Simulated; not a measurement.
A run on `C[CH](C)[Cd][OH]` with other settings.

```yaml
crystal:
  periodic: [false, false, false]
  atoms:
    - {symbol: C, position_ang: [-0.685212, -1.303241, 0.601883]}
    - {symbol: C, position_ang: [-0.288489, 0.161083, 0.476435]}
    - {symbol: C, position_ang: [1.080204, 0.420460, 1.090242]}
    - {symbol: Cd, position_ang: [-0.400951, 0.843010, -1.524599]}
    - {symbol: O, position_ang: [-0.596773, 1.566081, -3.357697]}
    - {symbol: H, position_ang: [-1.693007, -1.498600, 0.227514]}
    - {symbol: H, position_ang: [0.000789, -1.960546, 0.059489]}
    - {symbol: H, position_ang: [-0.660018, -1.618328, 1.653901]}
    - {symbol: H, position_ang: [-1.028603, 0.768298, 1.008595]}
    - {symbol: H, position_ang: [1.355367, 1.477752, 1.070774]}
    - {symbol: H, position_ang: [1.870461, -0.135015, 0.576651]}
    - {symbol: H, position_ang: [1.096976, 0.097119, 2.139923]}
    - {symbol: H, position_ang: [-0.030144, 1.147127, -4.008410]}
basis:
  gaussian: {orbitals: def2-TZVPP}
magnetization: {spin_polarized: true, initial_magnetization: 0}
hamiltonian: {xc: {name: LC-wPBE}}
```

```sh
$ dft run in.yaml --threads 4 --pin off --events-out ev --progress --plain --max-ram 11315MiB
```

It prints (some lines left out):

```
Functional definition: LC-wPBE
1545 factors; their error is unknown
454 factors; integrals over basis functions are off by at most 2.5e-5 eV
mean field evaluation 1: about -9843.9251 eV, gradient 5.0e1 eV
mean field evaluation 2: about -9841.4829 eV, gradient 5.9e1 eV
mean field evaluation 4: about -9853.3482 eV, gradient 2.5e0 eV
mean field evaluation 8: about -9853.3808 eV, gradient 4.6e-2 eV
mean field evaluation 16: about -9853.3486 eV, gradient 2.5e-4 eV
mean field -9853.34864457 eV, -362.1038838483 hartree, gradient 5.3e-5 eV, S^2 0.000000; 0 other end points of the search recorded, 0 dependent functions left out
reference -9853.34864458 eV, -362.1038838486 hartree; 27, 27 occupied and 265, 265 virtual orbitals, 1545 factors
Total energy: -9853.34864458 eV, -362.1038838486 hartree
```

Run time 4.9 s (4 threads of an Arm Neoverse V2 on a shared host); peak host memory 0.7 GiB.
